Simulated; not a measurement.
C₁₇H₂₆N, a doped nanocrystal cut from the lattice of diamond (N on an inner site): single points at one geometry.

```yaml
crystal:
  periodic: [false, false, false]
  atoms:
    - {symbol: C, position_ang: [-1.337239, -1.341783, -0.485045]}
    - {symbol: C, position_ang: [-1.320041, 0.417886, -2.259594]}
    - {symbol: C, position_ang: [-1.305906, 0.444577, 1.373344]}
    - {symbol: C, position_ang: [0.424228, -1.323135, -2.257682]}
    - {symbol: C, position_ang: [0.447515, -1.305075, 1.374886]}
    - {symbol: N, position_ang: [0.411651, 0.410712, -0.451938]}
    - {symbol: C, position_ang: [0.459759, 2.210564, 1.351045]}
    - {symbol: C, position_ang: [2.209702, 0.464067, 1.352615]}
    - {symbol: C, position_ang: [0.468161, 0.470924, 3.147061]}
    - {symbol: C, position_ang: [-2.221608, -0.469925, -1.391286]}
    - {symbol: C, position_ang: [-0.462757, -2.225443, -1.389397]}
    - {symbol: C, position_ang: [-0.445424, -0.451122, -3.163777]}
    - {symbol: C, position_ang: [-0.469166, -0.471095, 0.460582]}
    - {symbol: C, position_ang: [-0.436132, 1.268660, -1.361027]}
    - {symbol: C, position_ang: [-0.423520, 1.337195, 2.253222]}
    - {symbol: C, position_ang: [1.272184, -0.436278, -1.359362]}
    - {symbol: C, position_ang: [1.337140, -0.419858, 2.254975]}
    - {symbol: C, position_ang: [1.326693, 1.328454, 0.471382]}
    - {symbol: H, position_ang: [-1.970083, -1.975039, 0.170878]}
    - {symbol: H, position_ang: [-1.945831, 1.115623, -2.863599]}
    - {symbol: H, position_ang: [-1.925592, -0.222588, 2.000555]}
    - {symbol: H, position_ang: [-2.008577, 1.076372, 0.793926]}
    - {symbol: H, position_ang: [1.123898, -1.948162, -2.860186]}
    - {symbol: H, position_ang: [-0.218791, -1.925962, 2.001803]}
    - {symbol: H, position_ang: [1.081887, -2.006461, 0.796704]}
    - {symbol: H, position_ang: [-0.151339, 2.921871, 0.765206]}
    - {symbol: H, position_ang: [1.142196, 2.822343, 1.983473]}
    - {symbol: H, position_ang: [2.922164, -0.146673, 0.767756]}
    - {symbol: H, position_ang: [2.820122, 1.148078, 1.984638]}
    - {symbol: H, position_ang: [-0.151848, -0.149638, 3.820525]}
    - {symbol: H, position_ang: [1.111620, 1.116404, 3.780332]}
    - {symbol: H, position_ang: [-2.833578, -1.125880, -2.041645]}
    - {symbol: H, position_ang: [-2.925153, 0.151366, -0.807775]}
    - {symbol: H, position_ang: [-1.116863, -2.839168, -2.039976]}
    - {symbol: H, position_ang: [0.159162, -2.927287, -0.804562]}
    - {symbol: H, position_ang: [-1.075567, -1.083216, -3.820520]}
    - {symbol: H, position_ang: [0.190949, 0.185584, -3.808567]}
    - {symbol: H, position_ang: [-1.054114, 1.944386, -0.738720]}
    - {symbol: H, position_ang: [0.292163, 1.878283, -1.939279]}
    - {symbol: H, position_ang: [-1.074762, 1.988657, 2.875285]}
    - {symbol: H, position_ang: [1.949027, -1.051759, -0.735689]}
    - {symbol: H, position_ang: [1.880594, 0.292723, -1.938017]}
    - {symbol: H, position_ang: [1.989258, -1.069155, 2.878410]}
    - {symbol: H, position_ang: [1.902318, 1.904470, -0.298860]}
basis:
  gaussian: {orbitals: def2-TZVP, fitting: {mean_field: def2-universal-jkfit}, initial_orbitals: start.molden}
magnetization: {spin_polarized: true, initial_magnetization: 1}
hamiltonian: {xc: pbe, dispersion: d4}
scf: {omitted_lower_state_checks: [starts]}
output: {orbitals: {seedname: orbitals}}
```

The file start.molden holds the orbitals of an earlier run on this structure, at another level or in another basis.

```sh
$ dft run in.yaml --threads 2 --pin off --events-out ev --progress --plain --max-ram 31744MiB --backend cuda --devices 0, --max-vram 18GiB
```

Shortened log:

```
Functional definition: PBE
1820 factors; integrals over basis functions are off by at most 3.9e-1 eV
mean field evaluation 1: about -19520.7275 eV, gradient 1.2e1 eV
mean field evaluation 2: about -19521.0798 eV, gradient 3.7e-1 eV
mean field evaluation 4: about -19521.0561 eV, gradient 1.2e-2 eV
mean field evaluation 8: about -19521.0561 eV, gradient 2.0e-5 eV
mean field -19521.05610746 eV, -717.3855801022 hartree, gradient 2.1e-5 eV, S^2 0.750504; 0 other end points of the search recorded, 0 dependent functions left out
reference -19521.05618102 eV, -717.3855828054 hartree; 68, 67 occupied and 646, 647 virtual orbitals, 1820 factors
Total energy: -19522.95190763 eV, -717.4552494731 hartree
Checks for a lower state left out: starts
```

Run time 8 s (2 threads of AMD EPYC 7R13 on a shared host and a share (18 GiB) of an NVIDIA H100 80GB HBM3), peak host memory 1.1 GiB.

The first input with `gaussian: {orbitals: def2-SVP, initial_orbitals: start.molden}`, `hamiltonian: {xc: pbe}`, `correlation: {method: rpa}` and without the key `output` (abridged; 8.5 s):

```
Functional definition: PBE
mean field -19500.64259817 eV, -716.6353974725 hartree, gradient 2.7e-6 eV, S^2 0.750522
18 core orbitals not correlated: weight in the atoms' cores, before any rotation towards them, 1.000 or more for the frozen orbitals, at most 0.000 for the correlated occupied ones
Total energy: -19501.41648984 eV, -716.6638374668 hartree
Checks for a lower state left out: starts
```

First input, but with `gaussian: {orbitals: 6-31G}`, `hamiltonian: {xc: hf}` (abridged; 3.6 s):

```
Functional definition: HF
mean field -19397.34207486 eV, -712.8391732603 hartree, gradient 2.6e-5 eV, S^2 0.755775
Total energy: -19397.34207486 eV, -712.8391732603 hartree
Checks for a lower state left out: starts
```

First input, but with `gaussian: {orbitals: def2-SVP, initial_orbitals: start.molden}` (abridged; 7 s):

```
Functional definition: PBE
mean field -19500.64258094 eV, -716.6353968394 hartree, gradient 1.9e-5 eV, S^2 0.750522
Total energy: -19502.53837137 eV, -716.7050658526 hartree
Checks for a lower state left out: starts
```

First input, but with `hamiltonian: {xc: r2scan, dispersion: d4}` (abridged; 13 s):

```
Functional definition: r2SCAN
mean field -19535.88186268 eV, -717.9304165572 hartree, gradient 2.5e-5 eV, S^2 0.751897
Total energy: -19536.44653803 eV, -717.9511679935 hartree
Checks for a lower state left out: starts
```

Geometry: r2SCAN-D4/def2-SVP.

Correlated methods freeze 18 core orbitals. Single mean-field runs in def2-TZVP are fitted with def2-universal-jkfit. At HF/6-31G the highest occupied level of the charge 0 doublet lies above zero (up to 0.45 eV). In Hartree–Fock with 6-31G the lack of diffuse functions raises the level.
